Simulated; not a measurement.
Input:

Input:
```yaml
crystal:
  periodic: [false, false, false]
  atoms:
    - {symbol: Si, position_ang: [-0.69467786, 0.70320568, 1.12848620]}
    - {symbol: Br, position_ang: [0.68014446, -0.68320349, -0.44602368]}
    - {symbol: F, position_ang: [-1.56439622, 1.56302694, -0.02088642]}
basis:
  gaussian:
    orbitals: def2-TZVPD
hamiltonian:
  xc: {name: wB97X}
total_charge: -1
magnetization: {spin_polarized: true, initial_magnetization: 1}
```

What final total energy does it print?

-2963.65755 Eh (wB97X/def2-TZVPD). The basis has 140 functions.
